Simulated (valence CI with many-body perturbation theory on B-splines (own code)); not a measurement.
Results of a calculation; reference values are marked as such.
## Sensitivity of CI+MBPT for Pa⁶⁸⁺

Method: valence CI with perturbative core correlation (CI+MBPT): five valence electrons over a frozen Dirac-Fock core [Ar], a basis of 6 s, 6 p, 5 d, 5 f, 1 g functions for each j, with the one-electron correlation potential Σ1, the two-electron term Σ2, the three-electron term Σ3, Breit, model QED; selected CI, second order for the rest, scaled by the run's own slope (own B-spline code, finite nucleus).

The last digits are not significant, and no measured levels were compared; by estimate large intervals hold to a few tenths of a per cent, small ones and those within an open d or f shell to about a per cent. The list stops below the first excitations out of the core. Only levels of the ground parity were solved; by the run's estimate the other parity begins above the list, which can be wrong where configurations are misplaced.

The reference run has the lowest level (3d3/2^4 3d5/2) J=5/2 and an ionisation energy of 8035.05 eV. Its largest variational space holds 9997 state functions.

Levels are named by their leading jj configuration (3d3/2^4 stands for four electrons in 3d with j = 3/2), which in mixed levels can hold well under half, so a name can repeat and another be missing. Letters in brackets count levels of one name in rising energy.

Changed runs:
A. size limit of the variational space 10000 → 3000; second order for the rest on → off; core polarisation of operators on → off
B. natural orbitals for correlation on → off
C. correlating orbitals by l 3 3 3 3 1 → 5 3 2 0 3
D. start configuration 3d5 → 3s5 (bad on purpose)

Excitation energies of the reference run in cm⁻¹, and shifts in cm⁻¹:

```json
{"Level": "(3d3/2^3 3d5/2^2) J=5/2 [a]", "Reference": "1395030", "A": "+238", "B": "-1583", "C": "-889"}
{"Level": "(3d3/2^3 3d5/2^2) J=7/2 [a]", "Reference": "1506170", "A": "+413", "B": "-714", "C": "-653"}
{"Level": "(3d3/2^3 3d5/2^2) J=11/2", "Reference": "1509350", "A": "-456", "B": "-1134", "C": "-1101"}
{"Level": "(3d3/2^3 3d5/2^2) J=3/2 [a]", "Reference": "1534570", "A": "-261", "B": "-347", "C": "-245"}
{"Level": "(3d3/2^3 3d5/2^2) J=9/2", "Reference": "1579300", "A": "+926", "B": "-267", "C": "-637"}
{"Level": "(3d3/2^3 3d5/2^2) J=5/2 [b]", "Reference": "1627750", "A": "+999", "B": "+455", "C": "-180"}
{"Level": "(3d3/2^3 3d5/2^2) J=7/2 [b]", "Reference": "1669520", "A": "+656", "B": "+520", "C": "-184"}
{"Level": "(3d3/2^3 3d5/2^2) J=1/2", "Reference": "1688180", "A": "-1430", "B": "+875", "C": "+133"}
{"Level": "(3d3/2^3 3d5/2^2) J=3/2 [b]", "Reference": "1881040", "A": "-101", "B": "+2678", "C": "+1460"}
{"Level": "Ionisation energy (eV)", "Reference": "8035.05", "A": "-0.29", "B": "-0.55", "C": "-0.32"}
```

Run D: It gave no result: a shell was given more electrons than it holds. The program said: "a valence shell holds more than 4l+2 electrons".

Run times: 4 of the runs behind this needed 12 to 18 s of wall time each, on one thread of Arm Neoverse V2. The hosts were shared with other jobs.
